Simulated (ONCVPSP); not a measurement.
PBE ONCV dataset for lutetium, scalar-relativistic all-electron reference.

Input for ONCVPSP 4.0.1:

```
# ATOM AND REFERENCE CONFIGURATION
# atsym  z   nc   nv     iexc    psfile
  Lu 71.00   10    4        4      upf
#
#   n    l    f
    1    0    2.00
    2    0    2.00
    2    1    6.00
    3    0    2.00
    3    1    6.00
    3    2   10.00
    4    0    2.00
    4    1    6.00
    4    2   10.00
    4    3   14.00
    5    0    2.00
    5    1    6.00
    5    2    1.00
    6    0    2.00
#
# PSEUDOPOTENTIAL AND OPTIMIZATION
# lmax
    2
#
#   l,   rc,      ep,       ncon, nbas, qcut
    0    1.65    0.00    4    8    6.20
    1    1.90    0.00    5    9    7.10
    2    2.55    0.00    4    8    5.40
#
# LOCAL POTENTIAL
# lloc, lpopt,  rc(5),   dvloc0
    4    5    1.55   -1.00
#
# VANDERBILT-KLEINMAN-BYLANDER PROJECTORs
# l, nproj, debl
    0    2    3.70
    1    2    1.40
    2    2    2.20
#
# MODEL CORE CHARGE
# icmod, fcfact, rcfact
    3    5.75    1.10
#
# LOG DERIVATIVE ANALYSIS
# epsh1, epsh2, depsh
   -4.00    5.00    0.02
#
# OUTPUT GRID
# rlmax, drl
    6.00    0.01
#
# TEST CONFIGURATIONS
# ncnf
    4
# nvcnf
#   n    l    f
    4
    5    0    2.00
    5    1    6.00
    5    2    1.00
    6    0    1.00
#
    4
    5    0    2.00
    5    1    6.00
    5    2    1.00
    6    0    0.00
#
    4
    5    0    2.00
    5    1    6.00
    5    2    0.00
    6    0    0.00
#
    4
    5    0    2.00
    5    1    6.00
    5    2    2.00
    6    0    1.00
#
```

Command:

```bash
oncvpsp.x < Lu.dat > Lu.out
```

Output (shortened: citation, most of the input echo, consistency checks and plot data are left out):

```
ONCVPSP  (Optimized Norm-Conservinng Vanderbilt PSeudopotential)
scalar-relativistic version 4.0.1

#   n    l    f        energy (Ha)
    1    0    2.00    -2.3242682E+03
    2    0    2.00    -3.9564222E+02
    2    1    6.00    -3.4802735E+02
    3    0    2.00    -8.9661796E+01
    3    1    6.00    -7.5375776E+01
    3    2   10.00    -5.8237787E+01
    4    0    2.00    -1.7849423E+01
    4    1    6.00    -1.3162819E+01
    4    2   10.00    -7.0527453E+00
    4    3   14.00    -3.5366993E-01
    5    0    2.00    -2.2438844E+00
    5    1    6.00    -1.1635432E+00
    5    2    1.00    -6.4294425E-02
    6    0    2.00    -1.7122821E-01

Reference configufation results
  iterations    40
  all-electron total energy (Ha)   -1.45633443D+04

Begin loop to  construct optimized pseudo wave functions
and semi-local pseudopoentials for all angular momenta

Calculating optimized projector #   1

 for l=   0

    Fraction of norm inside rc  0.885297
    Optimizing pswf for qcut=   6.19 a_B^-1,  ecut=  19.16 Ha
    Residual kinetic energy error=  1.72D-04 Ha

    Energy error per electron        Cutoff
         Ha          eV             Ha
         0.01000     0.27211       12.88
         0.00100     0.02721       16.40
         0.00010     0.00272       25.75
         0.00001     0.00027       64.48

Calculating optimized projector #   2

 for l=   0

    Fraction of norm inside rc  0.038493
    Optimizing pswf for qcut=   6.19 a_B^-1,  ecut=  19.16 Ha
    Residual kinetic energy error=  6.00D-05 Ha

    Energy error per electron        Cutoff
         Ha          eV             Ha
         0.01000     0.27211        9.26
         0.00100     0.02721       14.65
         0.00010     0.00272       18.55
         0.00001     0.00027       32.44

   Wellstate for l =  1  n =  6
     eigenvalue =   0.2365
     asymptotic potential =   0.7365
     half-point radius =  4.0034

Calculating optimized projector #   1

 for l=   1

    Fraction of norm inside rc  0.854351
    Optimizing pswf for qcut=   7.10 a_B^-1,  ecut=  25.20 Ha
    Residual kinetic energy error=  1.53D-05 Ha

    Energy error per electron        Cutoff
         Ha          eV             Ha
         0.01000     0.27211        7.69
         0.00100     0.02721       17.94
         0.00010     0.00272       21.94
         0.00001     0.00027       31.17

Calculating optimized projector #   2

 for l=   1

    Fraction of norm inside rc  0.089594
    Optimizing pswf for qcut=   7.10 a_B^-1,  ecut=  25.20 Ha
    Residual kinetic energy error=  9.84D-06 Ha

    Energy error per electron        Cutoff
         Ha          eV             Ha
         0.01000     0.27211        6.28
         0.00100     0.02721       16.08
         0.00010     0.00272       21.26
         0.00001     0.00027       25.84

   Wellstate for l =  2  n =  7
     eigenvalue =   2.1357
     asymptotic potential =   2.6357
     half-point radius =  4.0699

Calculating optimized projector #   1

 for l=   2

    Fraction of norm inside rc  0.496046
    Optimizing pswf for qcut=   5.39 a_B^-1,  ecut=  14.55 Ha
    Residual kinetic energy error=  1.97D-06 Ha

    Energy error per electron        Cutoff
         Ha          eV             Ha
         0.01000     0.27211        7.07
         0.00100     0.02721        9.66
         0.00010     0.00272       11.68
         0.00001     0.00027       13.50

Calculating optimized projector #   2

 for l=   2

    Fraction of norm inside rc  0.257574
    Optimizing pswf for qcut=   5.39 a_B^-1,  ecut=  14.55 Ha
    Residual kinetic energy error=  4.10D-05 Ha

    Energy error per electron        Cutoff
         Ha          eV             Ha
         0.01000     0.27211        9.86
         0.00100     0.02721       12.33
         0.00010     0.00272       13.93
         0.00001     0.00027       18.08

Construct Vanderbilt / Kleinmman-Bylander projectors

B matrix Hermiticity error, ll=   0
   1   2    2.1431E-04

  Orthonormal projector coefficients  9.2731E+00  1.4852E+00

B matrix Hermiticity error, ll=   1
   1   2    1.6095E-04

  Orthonormal projector coefficients  5.9899E+00  1.0155E+00

B matrix Hermiticity error, ll=   2
   1   2   -1.2265E-04

  Orthonormal projector coefficients -1.2322E+01  1.7600E+00

Model core correction analysis
  based on d2Exc/dn_idn_j

d2excae - all-electron derivatives

   -2.695357D-02   -2.347903D-02   -6.915277D-03   -1.478059D-03
   -2.347898D-02   -2.416777D-02   -1.055318D-02   -2.774342D-03
   -6.915169D-03   -1.055314D-02   -1.740342D-02   -1.771446D-02
   -1.477769D-03   -2.773641D-03   -1.771057D-02   -2.622847D-02

d2excps - pseudofunction derivatives with no core correction

   -4.597634D-02   -3.464154D-02   -8.709778D-03   -2.803795D-03
   -3.464303D-02   -3.227538D-02   -1.255637D-02   -3.561693D-03
   -8.709772D-03   -1.255644D-02   -1.896295D-02   -1.845229D-02
   -2.803790D-03   -3.560890D-03   -1.844793D-02   -2.705090D-02

rms 2nd derivative error    6.615589E-03

rmatch, rhocmatch    1.0732    6.4008

Teter function model core charge with specified parameters

d2excps - pseudofunction derivatives with core correction

   -3.294079D-02   -2.848009D-02   -8.209541D-03   -1.788617D-03
   -2.848006D-02   -2.899234D-02   -1.233481D-02   -3.084128D-03
   -8.209430D-03   -1.233489D-02   -1.897223D-02   -1.840036D-02
   -1.788254D-03   -3.083293D-03   -1.839600D-02   -2.696927D-02

rms 2nd derivative error    2.774648E-03

Pseudoatom total energy  -41.809439

Diagnostic tests using Vanderbilt-Kleinman-Bylander pseudopotentials
  1 or more projectors used as specified by nproj input data

   l    rcore       rmatch      e in        delta e   norm test  slope test

   0   1.6509648   1.7010916  -2.2438844  -0.0000010   1.0001705   1.0001724
   0   1.6509648   1.7010916  -0.1712282   0.0000036   1.0000497   1.0000429

   1   1.9058527   1.9637186  -1.1635432  -0.0000016   1.0001200   1.0001278
   1   1.9058527   1.9637186   0.2364568   0.0000091   1.0002804   1.0002804

   2   2.5549970   2.6325723  -0.0642944   0.0000112   0.9999529   1.0001228
   2   2.5549970   2.6325723   2.1357056   0.0000545   1.0004573   1.0004573

 Testing for bound ghosts
   n   l    E NL Schr. Eq   E Basis Diag.   E Cutoff

   1   0       -2.243885       -2.243882     96.72
   2   0       -0.171225       -0.073082     96.72

   2   1       -1.163545       -1.163530    109.05

       2                       -2.532547     52.68  WARNING - GHOST(-)
   3   2       -0.064283       -0.059942     52.68

 Testing for highly-localized positive-energy ghosts
       l    <radius>/rc     E Basis Diag.   E Cutoff

Test configuration 0

   n   l     f        eae           eps        diff
   1   0  2.0000-2324.26820613
   2   0  2.0000 -395.64221708
   2   1  6.0000 -348.02734846
   3   0  2.0000  -89.66179606
   3   1  6.0000  -75.37577554
   3   2 10.0000  -58.23778677
   4   0  2.0000  -17.84942303
   4   1  6.0000  -13.16281919
   4   2 10.0000   -7.05274527
   4   3 14.0000   -0.35366993
   5   0  2.0000   -2.24388440   -2.24388536   -9.60D-07
   5   1  6.0000   -1.16354316   -1.16354473   -1.57D-06
   5   2  1.0000   -0.06429442   -0.06428325    1.12D-05
   6   0  2.0000   -0.17122821   -0.17122465    3.56D-06

    Total energies and differences
      AE_ref= -1.45633443D+04  AE_tst= -1.45633443D+04  dif=  0.00D+00
      PS_ref= -4.18094393D+01  PS_tst= -4.18094393D+01  dif=  4.26D-14
      PSP excitation error= -4.26D-14

Test configuration 1

   n   l     f        eae           eps        diff
   1   0  2.0000-2324.51635311
   2   0  2.0000 -395.88900639
   2   1  6.0000 -348.27421229
   3   0  2.0000  -89.90819034
   3   1  6.0000  -75.62217856
   3   2 10.0000  -58.48417305
   4   0  2.0000  -18.09594391
   4   1  6.0000  -13.40936529
   4   2 10.0000   -7.29926503
   4   3 14.0000   -0.60010037
   5   0  2.0000   -2.49061525   -2.49273206   -2.12D-03
   5   1  6.0000   -1.41031480   -1.41180395   -1.49D-03
   5   2  1.0000   -0.28920603   -0.28933167   -1.26D-04
   6   0  1.0000   -0.37522948   -0.37477456    4.55D-04

    Total energies and differences
      AE_ref= -1.45633443D+04  AE_tst= -1.45630736D+04  dif=  2.71D-01
      PS_ref= -4.18094393D+01  PS_tst= -4.15388287D+01  dif=  2.71D-01
      PSP excitation error=  9.85D-05

Test configuration 2

   n   l     f        eae           eps        diff
   1   0  2.0000-2324.81237825
   2   0  2.0000 -396.18303970
   2   1  6.0000 -348.56837581
   3   0  2.0000  -90.20111884
   3   1  6.0000  -75.91512588
   3   2 10.0000  -58.77716856
   4   0  2.0000  -18.38923957
   4   1  6.0000  -13.70277486
   4   2 10.0000   -7.59274822
   4   3 14.0000   -0.89339711
   5   0  2.0000   -2.78461510   -2.79093281   -6.32D-03
   5   1  6.0000   -1.70270275   -1.70703285   -4.33D-03
   5   2  1.0000   -0.55354634   -0.55377625   -2.30D-04

    Total energies and differences
      AE_ref= -1.45633443D+04  AE_tst= -1.45625856D+04  dif=  7.59D-01
      PS_ref= -4.18094393D+01  PS_tst= -4.10518015D+01  dif=  7.58D-01
      PSP excitation error=  1.07D-03

Test configuration 3

psatom: WARNING lschvkbb convergence error n,l,iter=   3   2   3
ea(ii),et,emin,emax -6.428325E-02 -7.071158E-02 -7.071158E-02 -7.071158E-02
run_config: WARNING for fully non-local PS atom, stg. 1
 WARNING no output for configuration 4

Test configuration 4

   n   l     f        eae           eps        diff
   1   0  2.0000-2324.23676711
   2   0  2.0000 -395.60843403
   2   1  6.0000 -347.99363085
   3   0  2.0000  -89.62869526
   3   1  6.0000  -75.34267221
   3   2 10.0000  -58.20446909
   4   0  2.0000  -17.81589765
   4   1  6.0000  -13.12908917
   4   2 10.0000   -7.01860018
   4   3 14.0000   -0.31907340
   5   0  2.0000   -2.20741503   -2.20658822    8.27D-04
   5   1  6.0000   -1.13031881   -1.12958583    7.33D-04
   5   2  2.0000   -0.04945051   -0.04932521    1.25D-04
   6   0  1.0000   -0.16297824   -0.16278173    1.97D-04

    Total energies and differences
      AE_ref= -1.45633443D+04  AE_tst= -1.45632339D+04  dif=  1.10D-01
      PS_ref= -4.18094393D+01  PS_tst= -4.16988756D+01  dif=  1.11D-01
      PSP excitation error= -1.26D-04
```

Note: ghosts flagged at negative energy: d at -68.9 eV; no localised positive-energy state flagged. A true bound ghost makes a file unfit for plane-wave use.

The run took about 4.9 s on one core of a shared server CPU.
